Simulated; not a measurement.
All-electron atom: Cm4+ in [Rn] 5f5 6f1 (not the ground configuration).

Calculated with a radial shooting solver on a logarithmic mesh with Libxc functionals: Dirac Kohn-Sham, revPBE, spin-unpolarised, spherical densities, point nucleus; open shells are shared between the two j in proportion to 2j + 1.

Energy parts (eV):
part                       energy
total                  -853429.39
kinetic                1074936.03
electron-nucleus      -2225449.65
Hartree                 311159.00
exchange-correlation    -14074.78

Orbitals (lengths in bohr, moments of r in powers of bohr; r(90%) holds 90 % of the orbital's charge):
orbital      occ.  eigenvalue (eV)  r(90%)
1s1/2           2        -128696.6  0.0238
2s1/2           2        -24474.43  0.0839
2p1/2           2        -23621.77  0.0724
2p3/2           4        -18877.50  0.0868
3s1/2           2        -6303.375   0.204
3p1/2           2        -5918.035   0.196
3p3/2           4        -4812.464   0.223
3d3/2           4        -4217.285   0.199
3d5/2           6        -3998.865   0.206
4s1/2           2        -1686.873   0.427
4p1/2           2        -1511.506   0.429
4p3/2           4        -1217.022   0.482
4d3/2           4        -942.5091   0.486
4d5/2           6        -889.2216   0.502
4f5/2           6        -527.8763   0.501
4f7/2           8        -513.4836   0.509
5s1/2           2        -423.8488   0.864
5p1/2           2        -353.6234   0.901
5p3/2           4        -280.0311    1.01
5d3/2           4        -177.6008    1.14
5d5/2           6        -166.5071    1.18
6s1/2           2        -102.2227    1.84
6p1/2           2         -80.2483    2.02
6p3/2           4         -66.2924    2.30
5f5/2     2.14286         -55.3474    1.70
5f7/2     2.85714         -53.7168    1.73
6d3/2           0         -39.5768    2.98
6d5/2           0         -38.1001    3.08
7s1/2           0         -35.3943    3.91
6f5/2    0.428571         -18.2126    5.35
6f7/2    0.571429         -18.0807    5.40

The highest occupied level is 6f7/2 at -18.081 eV. The configuration is held as typed, so some empty levels lie below it. Summed over all electrons, <r^2> = 58.45 bohr^2, which gives a Langevin (diamagnetic) susceptibility term of -46.3 x 10^-6 cm^3/mol.

Cost: the run behind this needed 0.34 s of wall time on one thread of Arm Neoverse N1. The host was shared, so the time is rough.
